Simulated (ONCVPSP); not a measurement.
## Np (Z = 93) ONCV: all-electron and pseudo phase curves

neptunium (Np), optimised norm-conserving Vanderbilt (ONCV), made with ONCVPSP 4.0.1 (PBEsol, scalar-relativistic). Core [Xe] 4f14 5d10, reference 5f4 6s2 6p6 6d1 7s1 (charge +1). Waves: 6s+7s: rc 2.35 bohr, ncon 4, nbas 7, qcut 4.4 1/bohr, 3 projectors, debl 1.5 Ha; 6p: rc 2.35 bohr, ncon 4, nbas 8, qcut 4.6 1/bohr, 2 projectors, debl 2.2 Ha; 6d: rc 3.20 bohr, ncon 4, nbas 8, qcut 6 1/bohr, 2 projectors, debl 2.9 Ha; 5f: rc 1.55 bohr, ncon 4, nbas 8, qcut 11.9 1/bohr, 1 projector. Local part: polynomial inside 1.35 bohr (lpopt 5, dvloc0 3 Ha). Core correction: Teter function fitted to the true core (icmod 2), fcfact 0.45.

The phase is arctan(r·R′/R) of the radial function R(r), unwrapped; energies in Ha, scanned from -4 to 5 Ha. A pole is an energy at which the radial function vanishes at the test radius. The pseudo phase is shifted by a multiple of π to meet the all-electron one at the reference energy, and phase errors are pseudo minus all-electron; the curves can meet again beyond the range given. Levels narrower than the energy grid can be missing from the lists of poles.

Problem. For each channel, where are the poles, and over which energies does the pseudopotential scatter like the atom?

Solution.

| channel | radius (bohr) | reference energy (Ha) | poles, all-electron | poles, pseudo | unbroken range about the reference energy with phases within 0.05 rad | phase error 1 Ha above the reference energy (rad) |
| --- | --- | --- | --- | --- | --- | --- |
| s | 2.39 | -0.35 | -1.88, 2.97 | -1.88, 2.98 | below 2.5 | +0.000 |
| p | 2.39 | -1.11 | -0.62, 4.42 | -0.62, 3.00, 4.81 | below 2.8 | -0.000 |
| d | 3.24 | -0.29 | 0.05, 2.54 | 0.05, 2.54 | below 3.8 | -0.007 |
| f | 1.57 | -0.38 | 0.75 | 0.77 | below 2.6 | +0.004 |

Note: no bound ghost flagged; GHOST(+) flagged for s at 68.6 eV, p at 82.6 eV.

Phases in the f channel:

```json
{"E (Ha)": "-3.98", "all-electron": "1.250", "pseudo": "1.252"}
{"E (Ha)": "-3.74", "all-electron": "1.233", "pseudo": "1.235"}
{"E (Ha)": "-3.50", "all-electron": "1.214", "pseudo": "1.215"}
{"E (Ha)": "-3.26", "all-electron": "1.191", "pseudo": "1.192"}
{"E (Ha)": "-3.02", "all-electron": "1.163", "pseudo": "1.165"}
{"E (Ha)": "-2.78", "all-electron": "1.128", "pseudo": "1.131"}
{"E (Ha)": "-2.54", "all-electron": "1.085", "pseudo": "1.088"}
{"E (Ha)": "-2.30", "all-electron": "1.028", "pseudo": "1.032"}
{"E (Ha)": "-2.06", "all-electron": "0.950", "pseudo": "0.955"}
{"E (Ha)": "-1.82", "all-electron": "0.839", "pseudo": "0.845"}
{"E (Ha)": "-1.58", "all-electron": "0.669", "pseudo": "0.676"}
{"E (Ha)": "-1.34", "all-electron": "0.398", "pseudo": "0.406"}
{"E (Ha)": "-1.10", "all-electron": "-0.015", "pseudo": "-0.008"}
{"E (Ha)": "-0.86", "all-electron": "-0.499", "pseudo": "-0.496"}
{"E (Ha)": "-0.62", "all-electron": "-0.883", "pseudo": "-0.883"}
{"E (Ha)": "-0.38", "all-electron": "-1.131", "pseudo": "-1.131"}
{"E (Ha)": "-0.14", "all-electron": "-1.288", "pseudo": "-1.288"}
{"E (Ha)": "0.10", "all-electron": "-1.395", "pseudo": "-1.394"}
{"E (Ha)": "0.34", "all-electron": "-1.474", "pseudo": "-1.471"}
{"E (Ha)": "0.58", "all-electron": "-1.535", "pseudo": "-1.531"}
{"E (Ha)": "0.82", "all-electron": "-1.585", "pseudo": "-1.580"}
{"E (Ha)": "1.06", "all-electron": "-1.630", "pseudo": "-1.622"}
{"E (Ha)": "1.30", "all-electron": "-1.670", "pseudo": "-1.661"}
{"E (Ha)": "1.54", "all-electron": "-1.710", "pseudo": "-1.697"}
{"E (Ha)": "1.78", "all-electron": "-1.750", "pseudo": "-1.733"}
{"E (Ha)": "2.02", "all-electron": "-1.792", "pseudo": "-1.769"}
{"E (Ha)": "2.26", "all-electron": "-1.839", "pseudo": "-1.808"}
{"E (Ha)": "2.50", "all-electron": "-1.893", "pseudo": "-1.852"}
{"E (Ha)": "2.74", "all-electron": "-1.959", "pseudo": "-1.901"}
{"E (Ha)": "2.98", "all-electron": "-2.042", "pseudo": "-1.961"}
{"E (Ha)": "3.22", "all-electron": "-2.154", "pseudo": "-2.034"}
{"E (Ha)": "3.46", "all-electron": "-2.309", "pseudo": "-2.127"}
{"E (Ha)": "3.70", "all-electron": "-2.532", "pseudo": "-2.252"}
{"E (Ha)": "3.94", "all-electron": "-2.845", "pseudo": "-2.423"}
{"E (Ha)": "4.18", "all-electron": "-3.226", "pseudo": "-2.659"}
{"E (Ha)": "4.42", "all-electron": "-3.587", "pseudo": "-2.964"}
{"E (Ha)": "4.66", "all-electron": "-3.863", "pseudo": "-3.305"}
{"E (Ha)": "4.90", "all-electron": "-4.054", "pseudo": "-3.614"}
```

The phases are scanned on a grid, which can step over a narrow ghost, so a range of agreement may be shorter than given.

The ONCVPSP run behind this took 6.7 s of wall time on one thread (processor not recorded).
